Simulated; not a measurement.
trans-[Mn(H2O)2(ox)2]- (C₄H₄MnO₁₀⁻). The state is a quintet with charge -1. Geometry PBE-D4/def2-SVP, basis def2-TZVP.

| run | HOMO (eV) | LUMO (eV) |
| --- | --- | --- |
| A | -2.92 | -0.63 |
| B | -2.39 | -0.32 |
| C | -6.70 | 2.09 |
| D | -4.31 | 0.06 |

Single mean-field runs in def2-TZVP are fitted with def2-universal-jkfit. Another isomer (quintet) lies 0.39 eV lower at PBE0-D4/def2-TZVP; other spin states weren't run for this one.

HOMO and LUMO are taken over both spins.

Problem. The runs used PBE, PBE0, r2SCAN, ωB97M-V. Estimate which is which.

Solution. A r2SCAN (0 % exact exchange); B PBE (0 % exact exchange); C ωB97M-V (range-separated); D PBE0 (25 % exact exchange). Exact exchange lowers occupied and raises empty levels; among semilocal functionals meta-GGAs tend to open the gap a little, and such runs are hard to tell apart. The gap grows from 2.08 eV (PBE) to 8.79 eV (ωB97M-V).

Cost: 4 timed runs behind this (inputs of 19 atoms) took 6 to 9.5 s of wall time each, on one NVIDIA H100 GPU, with 2 threads of AMD EPYC 7R13. The hosts and some GPUs were shared, so the times are rough. The program was a development build.
